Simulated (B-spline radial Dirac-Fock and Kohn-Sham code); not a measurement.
**X-ray scattering factor of Pa⁴⁹⁺**

System: the Pa⁴⁹⁺ ion, configuration 1s2 2s2 2p6 3s2 3p6 3d10 4s2 4p6 4d6.

Level of theory: Dirac-Fock densities; a radial B-spline solver. f₀ is the Fourier transform of the spherical electron density, S the Waller-Hartree incoherent function, and s = sin θ/λ. The electron scattering factor follows from the Mott-Bethe formula f_e = 0.023934 Å⁻¹·(Z − f₀)/s².

```tsv
s (Å⁻¹)	f₀	S	f_e (Å)
0	42.000	0.000	–
0.05	41.963	0.032	469.465
0.1	41.850	0.128	117.634
0.15	41.665	0.287	52.479
0.2	41.407	0.507	29.674
0.25	41.080	0.784	19.117
0.3	40.685	1.114	13.380
0.35	40.228	1.495	9.920
0.4	39.710	1.920	7.672
0.45	39.137	2.385	6.130
0.5	38.513	2.884	5.025
0.6	37.133	3.966	3.581
0.7	35.612	5.124	2.705
0.8	33.992	6.322	2.132
0.9	32.317	7.530	1.734
1	30.626	8.725	1.445
1.1	28.954	9.893	1.227
1.2	27.333	11.024	1.058
1.4	24.332	13.162	0.814
1.6	21.739	15.138	0.648
1.8	19.585	16.959	0.528
2	17.829	18.631	0.438
2.5	14.673	22.155	0.292
3	12.371	24.868	0.209
3.5	10.366	27.042	0.158
4	8.624	28.873	0.123
5	6.232	31.810	0.081
6	5.061	34.002	0.057
```

f₀ starts at the number of electrons, 42, and has fallen to half at s ≈ 1.67 Å⁻¹. The sum of ⟨r²⟩ over the electrons is 2.035 bohr². For an ion f_e diverges as s goes to zero, because of the net charge.

Values without a named source are computed, but for edge energies of neutral atoms, which are taken from tables.
